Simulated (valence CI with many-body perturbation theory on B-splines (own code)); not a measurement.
## Fm95+: calculated level list

Method: configuration interaction combined with many-body perturbation theory (CI+MBPT): three valence electrons over a frozen Dirac-Fock core [He], a basis of 11 s, 11 p, 10 d, 8 f, 5 g, 2 h functions for each j, with the one-electron correlation potential Σ1 (screened to all orders), the two-electron term Σ2, the three-electron term Σ3, Breit, model QED; selected single and double excitations, second order for the rest, scaled by the run's own slope (own B-spline code, finite nucleus).

No measured spectrum was set against this ion. As an estimate, large intervals hold to a few tenths of a per cent, small ones and those within an open d or f shell to about a per cent.

Levels 136 to 180 of 195, with energies above the lowest level, (2s^2 2p1/2) J=1/2. "Leading %" is the weight of the configuration and term that name the level; weights of strongly mixed levels are sums over their largest components and can fall short. In the jj column 3d3/2^4 stands for four electrons in 3d with j = 3/2. Lifetimes count E1, E2, E3, M1 and M2 decay at the calculated energies, and are blank where another channel may lead or the interval is too uncertain; long ones can be off by a factor of two.

| No. | Configuration | Term | J | E (Ry) | Leading % | Lifetime | g | Leading jj |
| --- | --- | --- | --- | --- | --- | --- | --- | --- |
| 136 | 2p²3d | ²G | 9/2 | 2347.4 | 66 | 2.75 fs | 1.136 | 2p1/2 2p3/2 3d5/2 (100 %) |
| 137 | 2p²3d | ²P | 3/2 | 2348.1 | 46 | 233 as | 1.300 | 2p1/2 2p3/2 3d5/2 (100 %) |
| 138 | 2p²3d | ²F | 5/2 | 2348.2 | 43 | 211 as | 1.078 | 2p1/2 2p3/2 3d5/2 (100 %) |
| 139 | 2p²3d | ²D | 5/2 | 2349.8 | 44 | 116 as | 1.263 | 2p1/2 2p3/2 3d5/2 (97 %) |
| 140 | 2p²3d | ²F | 7/2 | 2350.2 | 72 | 110 as | 1.105 | 2p1/2 2p3/2 3d5/2 (100 %) |
| 141 | 2p²3d | ²D | 3/2 | 2351.5 | 58 | 160 as | 0.930 | 2p1/2 2p3/2 3d5/2 (100 %) |
| 142 | 2p²3d | ²P | 1/2 | 2351.9 | 55 | 157 as | 1.270 | 2p1/2 2p3/2 3d5/2 (100 %) |
| 143 | 2p²4f | ²F° | 7/2 | 2353.1 | 39 | 822 as | 1.128 | 2p1/2^2 4f7/2 (99 %) |
| 144 | 2s²5s | ²S | 1/2 | 2459.6 | 99 | 1.79 fs | 1.988 | 2s^2 5s (99 %) |
| 145 | 2s²5p | ²P° | 1/2 | 2461.6 | 99 | 2.59 fs | 0.651 | 2s^2 5p1/2 (99 %) |
| 146 | 2s2p5s | ⁴P° | 1/2 | 2481.7 | 73 | 1.89 fs | 2.122 | 2s 2p1/2 5s (100 %) |
| 147 | 2s2p5p | ⁴D | 1/2 | 2483.5 | 63 | 1.58 fs | 0.479 | 2s 2p1/2 5p1/2 (100 %) |
| 148 | 2s2p5s | ⁴P° | 3/2 | 2484.6 | 56 | 1.85 fs | 1.486 | 2s 2p1/2 5s (99 %) |
| 149 | 2s2p5s | ²P° | 1/2 | 2485.0 | 84 | 1.96 fs | 0.851 | 2s 2p1/2 5s (100 %) |
| 150 | 2s2p5p | ⁴D | 3/2 | 2486.3 | 38 | 1.19 fs | 1.041 | 2s 2p1/2 5p1/2 (100 %) |
| 151 | 2s2p5p | ⁴P | 1/2 | 2487.0 | 38 | 1.92 fs | 1.605 | 2s 2p1/2 5p1/2 (100 %) |
| 152 | 2s²5p | ²P° | 3/2 | 2489.8 | 98 | 5.98 fs | 1.324 | 2s^2 5p3/2 (98 %) |
| 153 | 2s²5d | ²D | 3/2 | 2490.9 | 98 | 673 as | 0.789 | 2s^2 5d3/2 (98 %) |
| 154 | 2s²5d | ²D | 5/2 | 2497.7 | 99 | 786 as | 1.190 | 2s^2 5d5/2 (99 %) |
| 155 | 2s²5f | ²F° | 5/2 | 2498.3 | 99 | 1.45 fs | 0.846 | 2s^2 5f5/2 (99 %) |
| 156 | 2s²5f | ²F° | 7/2 | 2501.5 | 99 | 1.54 fs | 1.133 | 2s^2 5f7/2 (99 %) |
| 157 | 2s²5g | ²G | 7/2 | 2501.5 | 99 | 2.63 fs | 0.879 | 2s^2 5g7/2 (99 %) |
| 158 | 2s²5g | ²G | 9/2 | 2503.4 | 99 | 2.70 fs | 1.101 | 2s^2 5g9/2 (99 %) |
| 159 | 2s2p5p | ⁴P | 3/2 | 2511.8 | 29 | 3.13 fs | 1.343 | 2s 2p1/2 5p3/2 (100 %) |
| 160 | 2s2p5d | ⁴F° | 3/2 | 2512.7 | 53 | 1.09 fs | 0.727 | 2s 2p1/2 5d3/2 (100 %) |
| 161 | 2s2p5p | ²P | 1/2 | 2514.8 | 44 | 1.61 fs | 1.390 | 2s 2p1/2 5p3/2 (98 %) |
| 162 | 2s2p5p | ²D | 5/2 | 2514.8 | 43 | 6.31 fs | 1.288 | 2s 2p1/2 5p3/2 (100 %) |
| 163 | 2s2p5p | ²D | 3/2 | 2514.9 | 37 | 2.20 fs | 1.279 | 2s 2p1/2 5p3/2 (100 %) |
| 164 | 2s2p5d | ²F° | 5/2 | 2515.7 | 39 | 1.91 fs | 0.971 | 2s 2p1/2 5d3/2 (100 %) |
| 165 | 2s2p5d | ²D° | 3/2 | 2515.9 | 28 | 668 as | 0.974 | 2s 2p1/2 5d3/2 (100 %) |
| 166 | 2s2p5d | ⁴D° | 1/2 | 2515.9 | 51 | 487 as | 0.491 | 2s 2p1/2 5d3/2 (99 %) |
| 167 | 2s2p5d | ⁴D° | 5/2 | 2519.7 | 27 | 785 as | 1.211 | 2s 2p1/2 5d5/2 (100 %) |
| 168 | 2p²5s | ⁴P | 1/2 | 2520.0 | 44 | 2.00 fs | 1.977 | 2p1/2^2 5s (97 %) |
| 169 | 2s2p5f | ⁴G | 5/2 | 2520.1 | 43 | 1.48 fs | 0.845 | 2s 2p1/2 5f5/2 (100 %) |
| 170 | 2p²5p | ²P° | 1/2 | 2521.6 | 47 | 1.24 fs | 0.650 | 2p1/2^2 5p1/2 (98 %) |
| 171 | 2s2p5d | ²F° | 7/2 | 2522.7 | 43 | 784 as | 1.203 | 2s 2p1/2 5d5/2 (100 %) |
| 172 | 2s2p5d | ²F° | 5/2 | 2522.8 | 33 | 785 as | 1.171 | 2s 2p1/2 5d5/2 (100 %) |
| 173 | 2s2p5d | ²P° | 3/2 | 2522.8 | 40 | 788 as | 1.167 | 2s 2p1/2 5d5/2 (100 %) |
| 174 | 2s2p5f | ²G | 7/2 | 2523.1 | 37 | 1.50 fs | 0.961 | 2s 2p1/2 5f5/2 (98 %) |
| 175 | 2s2p5f | ⁴G | 5/2 | 2523.2 | 31 | 1.47 fs | 0.894 | 2s 2p1/2 5f5/2 (100 %) |
| 176 | 2s2p5f | ⁴F | 3/2 | 2523.2 | 45 | 1.45 fs | 0.690 | 2s 2p1/2 5f5/2 (100 %) |
| 177 | 2s2p5f | ²G | 7/2 | 2523.3 | 28 | 1.55 fs | 1.136 | 2s 2p1/2 5f7/2 (98 %) |
| 178 | 2s2p5g | ⁴H° | 7/2 | 2523.3 | 41 | 2.63 fs | 0.878 | 2s 2p1/2 5g7/2 (100 %) |
| 179 | 2s2p5g | ⁴F° | 9/2 | 2525.2 | 26 | 2.70 fs | 1.102 | 2s 2p1/2 5g9/2 (100 %) |
| 180 | 2s2p5f | ²G | 9/2 | 2526.3 | 43 | 1.55 fs | 1.156 | 2s 2p1/2 5f7/2 (100 %) |

Where two levels of one J and parity lie close, their mixing, g and order are uncertain.

Time and hardware: the calculation behind this took 73 s of wall time on one thread of Arm Neoverse V2. The host was shared, so the time is rough.
